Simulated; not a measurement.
Polarisabilities and homonuclear dispersion coefficients (atomic units). Method: scalar-relativistic Kohn-Sham, LB94 model potential, spin-unpolarised, spherical densities, finite nucleus; Fermi nuclear charge, rms radius of each element as measured or else 0.836 A^(1/3) + 0.57 fm; computed with a radial shooting solver on a logarithmic mesh with Libxc functionals. Response by self-consistent Sternheimer equations with the Hartree and adiabatic LDA kernel, the relativistic mass of each level held fixed and spin-orbit coupling left out. For heavy and open-shell atoms this level of theory can miss by tens of per cent. "Uncoupled" leaves out the induced potential. Quadrupole and octupole values are given only where no p, d or f shell is open.

[
 {"species": "Cr2+", "configuration": "[Ar] 3d4", "alpha1 (bohr^3)": "4.078", "alpha1, uncoupled": "5.156", "alpha2 (bohr^5)": "-", "alpha3 (bohr^7)": "-", "C6": "12.29", "C8": "-"},
 {"species": "Bk3+", "configuration": "[Rn] 5f8", "alpha1 (bohr^3)": "7.918", "alpha1, uncoupled": "17.23", "alpha2 (bohr^5)": "-", "alpha3 (bohr^7)": "-", "C6": "56.71", "C8": "-"},
 {"species": "Cs2+", "configuration": "[Kr] 4d10 5s2 5p5", "alpha1 (bohr^3)": "11.60", "alpha1, uncoupled": "19.51", "alpha2 (bohr^5)": "-", "alpha3 (bohr^7)": "-", "C6": "84.30", "C8": "-"},
 {"species": "La2+", "configuration": "[Xe] 5d1", "alpha1 (bohr^3)": "14.69", "alpha1, uncoupled": "21.07", "alpha2 (bohr^5)": "-", "alpha3 (bohr^7)": "-", "C6": "103.8", "C8": "-"},
 {"species": "Lr+", "configuration": "[Rn] 5f14 7s2", "alpha1 (bohr^3)": "37.84", "alpha1, uncoupled": "65.31", "alpha2 (bohr^5)": "533.5", "alpha3 (bohr^7)": "4224", "C6": "363.2", "C8": "18680"}
]

Timing: 5 timed runs behind this took 0.72 to 2.2 s of wall time each (median 1.5 s), on one thread (processor not recorded).
